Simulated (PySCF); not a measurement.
Unrelated species, one level of theory. Computed with PySCF, TDDFT PBE0/def2-SVPD, vertical, gas phase, core orbitals frozen in the response. Geometries: GFN2-xTB; one conformer of each isolated species. Triplets are in the Tamm–Dancoff approximation.

Question: Rank by computed lowest singlet excitation energy, lowest first.
A. `CCC/C=N\[SiH2]O`
B. `CC/C=N\CCC`
C. `CNC[C@@H]1C[C@H]1C`
D. `CC(=C)O[SiH2]NC`
E. `CO[Si]1(N)CCC1`
F. `C=CCCNCC`

Answer: A (4.23 eV), B (4.74 eV), F (5.55 eV), D (5.75 eV), C (5.92 eV), E (6.21 eV).

```json
{"SMILES": "CCC/C=N\\[SiH2]O", "S1 (eV)": "4.23", "α (au)": "86.1", "HOMO (eV)": "-6.91", "LUMO (eV)": "-0.69", "T1 (eV)": "3.66", "S1 mainly": "H→L (98%)"}
{"SMILES": "CC/C=N\\CCC", "S1 (eV)": "4.74", "α (au)": "82.9", "HOMO (eV)": "-6.70", "LUMO (eV)": "-0.03", "T1 (eV)": "3.98", "S1 mainly": "H→L (98%)"}
{"SMILES": "C=CCCNCC", "S1 (eV)": "5.55", "α (au)": "84.3", "HOMO (eV)": "-6.37", "LUMO (eV)": "0.23", "T1 (eV)": "4.47", "S1 mainly": "H→L (98%)"}
{"SMILES": "C=C(C)O[SiH2]NC", "S1 (eV)": "5.75", "α (au)": "86.6", "HOMO (eV)": "-6.64", "LUMO (eV)": "0.41", "T1 (eV)": "4.43", "S1 mainly": "H→L (72%)"}
{"SMILES": "CNC[C@@H]1C[C@H]1C", "S1 (eV)": "5.92", "α (au)": "81.1", "HOMO (eV)": "-6.36", "LUMO (eV)": "0.89", "T1 (eV)": "5.69", "S1 mainly": "H→L (91%)"}
{"SMILES": "CO[Si]1(N)CCC1", "S1 (eV)": "6.21", "α (au)": "82.2", "HOMO (eV)": "-6.98", "LUMO (eV)": "0.37", "T1 (eV)": "5.99", "S1 mainly": "H→L (96%)"}
```

H and L stand for HOMO and LUMO.

Mean S1 by what the SMILES shows (count): single bonds only 6.07 eV (2); a double or triple bond but no aromatic ring 5.07 eV (4).

Timing: 6 timed runs behind this (TDDFT PBE0/def2-SVPD; inputs of 18 to 20 atoms) took 64 s to 1.8 min of wall time each (median 88 s), on one thread of various Arm Neoverse and Intel Xeon processors (where recorded). Some hosts were shared, so the times are rough.
